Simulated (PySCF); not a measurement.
**Löwdin shares of the frontier orbitals**

C3H7N3OSi.
Z-matrix (Å and degrees, GFN2-xTB geometry), rows numbered from 1:
```
C 
O   1  1.4195
C   2  1.3267  1  114.45
N   3  1.3088  2  128.38  1     0.12
C   4  1.3572  3  102.27  2   179.98
N   5  1.3006  4  114.50  3    -0.06
N   3  1.3515  2  119.65  1  -179.97
Si  7  1.7536  3  129.28  2     0.15
H   1  1.0876  2  105.96  3   179.99
H   1  1.0920  2  110.54  3    60.22
H   1  1.0919  2  110.53  3   -60.29
H   5  1.0703  4  122.33  3   180.00
H   8  1.4544  7  103.05  3   179.95
H   8  1.4622  7  106.47  3    59.51
H   8  1.4620  7  106.43  3   -59.65
```

Method: TDDFT wB97X-D/def2-SVPD, vertical, gas phase, core orbitals frozen in the response in PySCF.

Kohn–Sham orbitals with the atoms that hold most of them (Löwdin shares over 4%, at most four atoms; ? is withheld):

```json
{"orbital": "HOMO-3", "ε (eV)": "-11.17", "atoms": "N4 30%, N6 28%, N7 12%, C5 10%"}
{"orbital": "HOMO-2", "ε (eV)": "-10.37", "atoms": "N4 34%, N7 25%, C5 12%, C3 7%"}
{"orbital": "HOMO-1", "ε (eV)": "-9.96", "atoms": "N4 39%, N6 38%, C5 7%, C3 5%"}
{"orbital": "HOMO", "ε (eV)": "-8.92", "atoms": "?"}
{"orbital": "LUMO", "ε (eV)": "1.86", "atoms": "?"}
{"orbital": "LUMO+1", "ε (eV)": "2.07", "atoms": "Si8 56%, H14 8%, H15 8%, H13 8%"}
{"orbital": "LUMO+2", "ε (eV)": "2.11", "atoms": "N6 20%, C3 17%, N7 15%, C5 15%"}
```

Task: Give the leading atoms of the LUMO.

Result: Si8 (bonded to N and 3 H) 42%; H14 (bonded to Si) 12%; H15 (bonded to Si) 12%; H13 (bonded to Si) 10%. By element: silicon 42%, hydrogen 33% or more.

Task: Which atoms hold the HOMO, and with what shares?

Result: N6 (bonded to C and N) 27%; O2 (bonded to 2 C) 18%; C5 (bonded to 2 N and H) 15%; N7 (bonded to C, N and Si) 13%. By element: nitrogen 40% or more, oxygen 18%, carbon 15% or more.

Task: The HOMO–LUMO gap is 10.78 eV. Where does the response calculation put the lowest singlet, and from which orbitals?

Result: S1 is at 6.68 eV (f = 0.0038), 4.09 eV below the gap, made of HOMO-1→LUMO+2 (92%). Its leading pair isn't HOMO and LUMO; the energies of that pair differ by 12.07 eV. 

Task: Give energy, strength and leading configuration of S2 and S8, and follow the Löwdin shares of the leading atoms from the occupied to the empty orbital.

Result: 
- S2 (6.74 eV, f 0.0003), HOMO→LUMO (85%): N6 27% → at most 10%, O2 18% → at most 10%, Si8 at most 14% → 42%, H14 at most 14% → 12%
- S8 (7.99 eV, f 0.010), HOMO-1→LUMO (76%): N4 39% → at most 10%, N6 38% → at most 10%, Si8 at most 6% → 42%, H14 at most 6% → 12%

One conformer stands for the species.

The TDDFT wB97X-D/def2-SVPD run behind this (15 atoms in its input) took 2.3 min of wall time on one thread (processor not recorded).
